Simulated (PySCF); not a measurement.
NP, charge -1, doublet, at a GFN2-xTB geometry (a state made from the parent by changing its charge; the spin is typed, not shown lowest); PBE/def2-SVP, IEF-PCM(water) (PySCF).

Input for PySCF:
```python
from pyscf import gto, scf, dft, solvent

mol = gto.Mole()
mol.atom = '''
    N    -0.000000   -0.000000   -1.033215
    P     0.000000    0.000000    0.482167
'''
mol.basis = 'def2-svp'
mol.charge = -1
mol.spin = 1
mol.verbose = 4
mol.build()

mf = dft.UKS(mol)
mf.xc = 'pbe'
mf = mf.PCM()
mf.with_solvent.method = 'IEF-PCM'
mf.with_solvent.eps = 78.3553
mf.with_solvent.vdw_scale = 1.0
mf.kernel()
```

Output, abridged:

```
PySCF version 2.14.0

[INPUT] verbose = 4
[INPUT] num. atoms = 2
[INPUT] num. electrons = 23
[INPUT] charge = -1
[INPUT] spin (= nelec alpha-beta = 2S) = 1
[INPUT] symmetry False subgroup None
[INPUT] Mole.unit = angstrom
[INPUT] Symbol           X                Y                Z      unit          X                Y                Z       unit  Magmom
[INPUT]  1 N      0.000000000000   0.000000000000  -1.033215000000 AA    0.000000000000   0.000000000000  -1.952493377792 Bohr   0.0
[INPUT]  2 P      0.000000000000   0.000000000000   0.482167000000 AA    0.000000000000   0.000000000000   0.911163576303 Bohr   0.0

nuclear repulsion = 36.6664030235281
number of shells = 14
number of NR pGTOs = 60
number of NR cGTOs = 32
basis = def2-svp
ecp = {}

******** <class 'pyscf.solvent._attach_solvent.PCMUKS'> ********
method = PCMUKS
initial guess = minao
damping factor = 0
level_shift factor = 0
DIIS = <class 'pyscf.scf.diis.CDIIS'>
diis_start_cycle = 1
diis_space = 8
diis_damp = 0
SCF conv_tol = 1e-09
SCF conv_tol_grad = None
SCF max_cycles = 50
direct_scf = True
direct_scf_tol = 1e-13
number electrons alpha = 12  beta = 11
XC library pyscf.dft.libxc version 7.1.2
    S. Lehtola, C. Steigemann, M. J. T. Oliveira, and M. A. L. Marques,  SoftwareX 7, 1–5 (2018)
XC functionals = pbe
    J. P. Perdew, K. Burke, and M. Ernzerhof,  Phys. Rev. Lett. 77, 3865 (1996)
    J. P. Perdew, K. Burke, and M. Ernzerhof,  Phys. Rev. Lett. 78, 1396 (1997)
    J. P. Perdew, K. Burke, and M. Ernzerhof,  Phys. Rev. Lett. 77, 3865 (1996)
    J. P. Perdew, K. Burke, and M. Ernzerhof,  Phys. Rev. Lett. 78, 1396 (1997)
radial grids:
    Treutler-Ahlrichs [JCP 102, 346 (1995); DOI:10.1063/1.469408] (M4) radial grids

becke partition: Becke, JCP 88, 2547 (1988); DOI:10.1063/1.454033
pruning grids: <function nwchem_prune>
grids dens level: 3
symmetrized grids: False
atomic radii adjust function: <function treutler_atomic_radii_adjust>
small_rho_cutoff = 0
******** <class 'pyscf.solvent.pcm.PCM'> (In testing) ********

WARN: PCM is an experimental feature. It is still in testing.
Features and APIs may be changed in the future.

lebedev_order = 29 (302 grids per sphere)
eps = 78.3553
frozen = False
Set gradient conv threshold to 3.16228e-05
tot grids = 33088
PCM E_diel = -0.00104851963354136
Solvent Energy = -0.00104851963354136
init E= -395.734986883677

PCM E_diel = -0.165522669218106
Solvent Energy = -0.165522669218106
cycle= 1 E= -395.661502825045  delta_E= 0.0735  |g|= 0.492  |ddm|= 1.39
PCM E_diel = -0.196544411142335
Solvent Energy = -0.196544411142335
cycle= 2 E= -395.043080387252  delta_E= 0.618  |g|= 1.07  |ddm|= 1.46
PCM E_diel = -0.131748051621892
Solvent Energy = -0.131748051621892
cycle= 3 E= -395.77357366626  delta_E= -0.73  |g|= 0.13  |ddm|= 1.23
PCM E_diel = -0.120123212640292
Solvent Energy = -0.120123212640292
cycle= 4 E= -395.78376550006  delta_E= -0.0102  |g|= 0.0321  |ddm|= 0.234
PCM E_diel = -0.120283560525313
Solvent Energy = -0.120283560525313
cycle= 5 E= -395.784395079061  delta_E= -0.00063  |g|= 0.00428  |ddm|= 0.0563
PCM E_diel = -0.120395997342888
Solvent Energy = -0.120395997342888
cycle= 6 E= -395.78440772292  delta_E= -1.26e-05  |g|= 0.00133  |ddm|= 0.00739
PCM E_diel = -0.120434740219536
Solvent Energy = -0.120434740219536
cycle= 7 E= -395.784409181044  delta_E= -1.46e-06  |g|= 0.000351  |ddm|= 0.00193
PCM E_diel = -0.120441292782107
Solvent Energy = -0.120441292782107
cycle= 8 E= -395.784409392111  delta_E= -2.11e-07  |g|= 6.29e-05  |ddm|= 0.00104
PCM E_diel = -0.120444445922802
Solvent Energy = -0.120444445922802
cycle= 9 E= -395.784409404648  delta_E= -1.25e-08  |g|= 2.74e-05  |ddm|= 0.000317
PCM E_diel = -0.120442940994285
Solvent Energy = -0.120442940994285
cycle= 10 E= -395.784409405351  delta_E= -7.03e-10  |g|= 3.58e-06  |ddm|= 0.000104
PCM E_diel = -0.120442367091452
Solvent Energy = -0.120442367091452
Extra cycle  E= -395.784409405387  delta_E= -3.59e-11  |g|= 7.57e-06  |ddm|= 6.94e-05
converged SCF energy = -395.784409405387  <S^2> = 0.75158963  2S+1 = 2.001589
```
